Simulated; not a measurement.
Geometry optimisation, RKS PBE0/def2-SVP.

Input file:

```yaml
crystal:
  periodic: [false, false, false]
  atoms:
    - { symbol: C, position_ang: [-0.61769, -0.11141, 1.27927] }
    - { symbol: Si, position_ang: [0.15255, 0.0162, -0.24879] }
    - { symbol: F, position_ang: [1.52876, -0.03427, -1.21481] }
    - { symbol: Cl, position_ang: [-1.15584, 0.47595, -1.91261] }
    - { symbol: H, position_ang: [0.0922, -0.34647, 2.09695] }
total_charge: -1
basis:
  gaussian: { orbitals: def2-SVP }
hamiltonian:
  xc: pbe0
relax:
  f_tol: 0.015
  max_steps: 40
```

Launched with:

```bash
$ dft run input.yaml --threads 1 --pin off --max-ram 2048MiB --backend cpu --events-out ev --progress --plain --runs-dir out
```

Task: Where does it end, and by what steps?

Result: The forces met the threshold. Limits of this set-up: an anion without diffuse functions, the dipole of an ion depends on the origin. After 6 steps the energy has fallen by 0.065 eV; F3 moved furthest, 0.12 Å.

```
step  energy less start (eV)  largest force component (eV/Å)  accepted
   0                  0.0000                           0.763       yes
   1                 -0.0420                           0.413       yes
   2                 -0.0571                           0.223       yes
   3                 -0.0650                           0.109       yes
   4                 -0.0652                           0.038       yes
   5                 -0.0653                           0.017       yes
   6                 -0.0653                           0.013       yes
```

```xyz
5
Properties=species:S:1:pos:R:3
C -0.595 -0.113 1.271
Si 0.073 0.032 -0.271
F 1.520 -0.051 -1.099
Cl -1.161 0.482 -1.948
H 0.164 -0.350 2.047
```

Whether the end is a true minimum wasn't checked by a vibrational analysis.

Run time: 21 s on 1 thread of Arm Neoverse V2, on a shared host, peak memory 0.15 GiB.
